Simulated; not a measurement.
Values are calculated unless marked as measured or tabulated.
The fermium ion Fm3+, 97 electrons, occupied as [Hg] 5f11 6p5.75 7s0.25 (fractional occupations, a model configuration). Code: a radial shooting solver on a logarithmic mesh with Libxc functionals. Model: Dirac Kohn-Sham, PW91, spin-unpolarised, spherical densities, point nucleus; open shells fill j = l - 1/2 first.

X-ray form factor f0, the Fourier transform of the density (f0(0) = 97):

sin(theta)/lambda (1/angstrom),f0 (electrons)
0.05,96.102
0.1,93.575
0.15,89.839
0.2,85.389
0.25,80.664
0.3,75.988
0.4,67.484
0.5,60.439
0.6,54.676
0.8,45.818
1,39.267
1.25,33.012
1.5,27.987
2,20.405

The run behind this needed 0.25 s on one thread (processor not recorded).
